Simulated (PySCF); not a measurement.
BF3H3N, neutral, multiplicity 1.

```xyz
8

B      0.0000     0.0000     0.2141
F      1.1486     0.6631     0.5412
F      0.0000    -1.3263     0.5412
F     -1.1486     0.6631     0.5412
N      0.0000     0.0000    -1.4624
H     -0.8293    -0.4788    -1.8154
H      0.8293    -0.4788    -1.8154
H      0.0000     0.9576    -1.8154
```
Charge 0, spin multiplicity 1.

Geometry: PBE0-D3(BJ)/def2-SVP. The isomer is the one that the SMILES or the coordinates give; other isomers of the formula were not compared.

Method: PBE0/pcSseg-1 in PySCF. Non-relativistic, no solvent.

Computed absolute GIAO shielding of each atom: isotropic value and principal components (ppm):
```tsv
atom	σ(iso)	σ11	σ22	σ33	span
B1	102.6	88.9	109.5	109.5	20.6
F2	336.2	305.7	324.3	378.7	73.0
F3	336.2	305.7	324.3	378.7	73.0
F4	336.2	305.7	324.3	378.7	73.0
N5	210.8	204.3	204.3	223.8	19.5
H6	28.9	23.9	25.1	37.7	13.8
H7	28.9	23.9	25.1	37.7	13.8
H8	28.9	23.9	25.1	37.7	13.8
```
